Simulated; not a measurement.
Species: Si4+. Configuration: [He] 2s2 2p5 3p1 (not the ground configuration).

Calculated with a radial shooting solver on a logarithmic mesh with Libxc functionals: Dirac Kohn-Sham, HCTH/407, spin-unpolarised, spherical densities, finite nucleus; open shells fill j = l - 1/2 first; Fermi nuclear charge, rms radius 3.1224 fm.

Energy parts (hartree):
total: -281.94452
kinetic: 282.72885
electron-nucleus: -647.02807
Hartree: 100.97945
exchange-correlation: -18.62475

Orbitals (lengths in bohr, moments of r in powers of bohr; r(90%) holds 90 % of the orbital's charge):
orbital  occ.  eigenvalue (hartree)      <r^4>  r(90%)  small-component weight
1s1/2       2             -68.78687  0.0007195   0.199                2.46e-03
2s1/2       2              -7.88389     0.2288   0.857                3.74e-04
2p1/2       2              -6.33498     0.2160   0.840                3.54e-04
2p3/2       3              -6.30877     0.2188   0.843                3.53e-04
3p1/2       1              -1.72334      20.90    2.67                6.91e-05
3p3/2       0              -1.72005      21.06    2.67                6.89e-05

The highest occupied level is 3p1/2 at -46.895 eV. Summed over all electrons, <r^2> = 6.006 bohr^2, which gives a Langevin (diamagnetic) susceptibility term of -4.76 x 10^-6 cm^3/mol. The electron density at the nucleus is 1900 e/bohr^3.

Cost: the calculation behind this took 0.11 s of wall time on one thread of Arm Neoverse N1. The host was shared, so the time is rough.
